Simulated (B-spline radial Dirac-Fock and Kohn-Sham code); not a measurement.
# Scattering functions of Rh³⁺

System: rhodium as Rh³⁺, configuration [Kr] 4d6, inside a Watson sphere of charge -3 and radius 2 Å (a model of the Madelung potential; inside it an electron's potential energy is raised by 21.6 eV).

Level of theory: Dirac-Fock orbitals of the configuration average with a finite nucleus; a radial finite-basis atomic code. f₀ is the Fourier transform of the spherical electron density, S the Waller-Hartree incoherent function, and s = sin θ/λ. The electron scattering factor follows from the Mott-Bethe formula f_e = 0.023934 Å⁻¹·(Z − f₀)/s².

| s (Å⁻¹) | f₀ | S | f_e (Å) |
| --- | --- | --- | --- |
| 0 | 42.000 | 0.000 | – |
| 0.05 | 41.523 | 0.505 | 33.285 |
| 0.1 | 40.173 | 1.849 | 11.552 |
| 0.15 | 38.162 | 3.653 | 7.274 |
| 0.2 | 35.760 | 5.563 | 5.529 |
| 0.25 | 33.228 | 7.392 | 4.508 |
| 0.3 | 30.765 | 9.095 | 3.785 |
| 0.35 | 28.498 | 10.693 | 3.224 |
| 0.4 | 26.485 | 12.207 | 2.770 |
| 0.45 | 24.738 | 13.648 | 2.395 |
| 0.5 | 23.236 | 15.010 | 2.084 |
| 0.6 | 20.822 | 17.464 | 1.607 |
| 0.7 | 18.932 | 19.528 | 1.273 |
| 0.8 | 17.319 | 21.249 | 1.035 |
| 0.9 | 15.840 | 22.721 | 0.862 |
| 1 | 14.439 | 24.026 | 0.731 |
| 1.1 | 13.111 | 25.215 | 0.631 |
| 1.2 | 11.873 | 26.314 | 0.551 |
| 1.4 | 9.753 | 28.275 | 0.430 |
| 1.6 | 8.157 | 29.951 | 0.344 |
| 1.8 | 7.036 | 31.376 | 0.280 |
| 2 | 6.268 | 32.584 | 0.232 |
| 2.5 | 5.144 | 34.890 | 0.153 |
| 3 | 4.357 | 36.516 | 0.108 |
| 3.5 | 3.620 | 37.705 | 0.081 |
| 4 | 2.960 | 38.576 | 0.063 |
| 5 | 2.019 | 39.676 | 0.041 |
| 6 | 1.520 | 40.299 | 0.029 |

f₀ starts at the number of electrons, 42, and has fallen to half at s ≈ 0.59 Å⁻¹. The sum of ⟨r²⟩ over the electrons is 26.26 bohr². For an ion f_e diverges as s goes to zero, because of the net charge.

Values without a named source are computed, but for edge energies of neutral atoms, which are taken from tables.
